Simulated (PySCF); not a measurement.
Job file and geometry (Å, from GFN2-xTB) of an NMR shielding run on SMILES [GaH2][C@@H]1CC[SiH2]1, C3H9GaSi, PySCF, GIAO PBE0/pcSseg-1 NMR shielding, non-relativistic, gas phase; density fitting, a coarse starting grid and PySCF grid level 2 are the driver's defaults:

```
$ OMP_NUM_THREADS=1 python probes_run.py task.json out

{"job": {"kind": "nmr", "xc": "PBE0", "basis": "pcSseg-1"}, "charge": 0, "multiplicity": 1}
Ga     2.029677    -0.416681    -1.056377
C      0.535308    -0.579717     0.296161
C     -0.818787    -0.665695    -0.448903
C     -1.618426     0.413270     0.305914
Si    -0.041544     1.012421     1.201600
H      1.637304     0.095873    -2.510806
H      3.579544    -0.748431    -0.880511
H      0.686506    -1.412446     0.990110
H     -1.274480    -1.656803    -0.415284
H     -0.702799    -0.382171    -1.506177
H     -2.137498     1.113315    -0.344877
H     -2.360555    -0.027462     0.969326
H     -0.035336     0.973955     2.666816
H      0.520407     2.280098     0.710841
```

Question: Write the output of this run.

Answer: 
```
coarse grid: 51616 points
cycle   1  E = -2333.1699793204  dE = -2.611e-01  |g| = 1.021e+00  |ddm| = 3.437e+00
cycle   2  E = -2333.0580247502  dE =  1.120e-01  |g| = 1.260e+00  |ddm| = 1.365e+00
cycle   3  E = -2333.2741344273  dE = -2.161e-01  |g| = 1.314e-01  |ddm| = 9.808e-01
cycle   4  E = -2333.2781175285  dE = -3.983e-03  |g| = 6.090e-02  |ddm| = 1.867e-01
cycle   5  E = -2333.2788944127  dE = -7.769e-04  |g| = 6.995e-03  |ddm| = 5.632e-02
cycle   6  E = -2333.2789045741  dE = -1.016e-05  |g| = 2.112e-03  |ddm| = 8.905e-03
cycle   7  E = -2333.2789056357  dE = -1.062e-06  |g| = 5.460e-04  |ddm| = 2.585e-03
final grid: 107192 points
cycle   8  E = -2333.2788850773  dE =  5.938e-09  |g| = 7.035e-04  |ddm| = 1.936e-03
cycle   9  E = -2333.2788849658  dE =  1.115e-07  |g| = 9.655e-04  |ddm| = 1.432e-03
cycle  10  E = -2333.2788852047  dE = -2.389e-07  |g| = 4.794e-05  |ddm| = 8.354e-04
cycle  11  E = -2333.2788852053  dE = -5.512e-10  |g| = 1.331e-05  |ddm| = 5.445e-05
converged SCF energy = -2333.2788852053

GIAO shielding tensors (ppm)
atom      isotropic    diamagn.    paramagn.     s11        s22        s33       span
  0 Ga    1113.424    2636.756   -1523.331    896.613   1088.001   1355.659    459.046
  1 C      162.837     257.027     -94.190    127.711    173.561    187.239     59.529
  2 C      154.928     249.779     -94.851    138.679    147.879    178.227     39.548
  3 C      172.088     252.522     -80.434    142.450    174.762    199.053     56.603
  4 Si     379.912     879.210    -499.298    344.437    358.463    436.835     92.399
  5 H       24.897      27.849      -2.952     20.257     21.582     32.851     12.595
  6 H       24.745      26.989      -2.245     19.483     20.756     33.995     14.511
  7 H       29.162      31.785      -2.624     26.034     28.249     33.201      7.167
  8 H       28.872      31.254      -2.382     24.726     27.124     34.767     10.041
  9 H       28.306      31.966      -3.660     23.774     28.983     32.161      8.387
 10 H       29.996      30.290      -0.294     25.927     27.170     36.892     10.965
 11 H       29.600      30.312      -0.713     26.466     27.166     35.167      8.702
 12 H       26.590      28.867      -2.277     23.918     24.092     31.760      7.842
 13 H       26.669      28.955      -2.286     23.792     25.306     30.908      7.116
```

Relativistic effects, spin–orbit coupling among them, are left out; they matter for Ga and for the light atoms bonded to it.

Size and cost of the density-fitted run: 161 basis functions, 20 s wall time on 1 thread of an Arm Neoverse V2, shared host; peak memory 0.69 GiB.
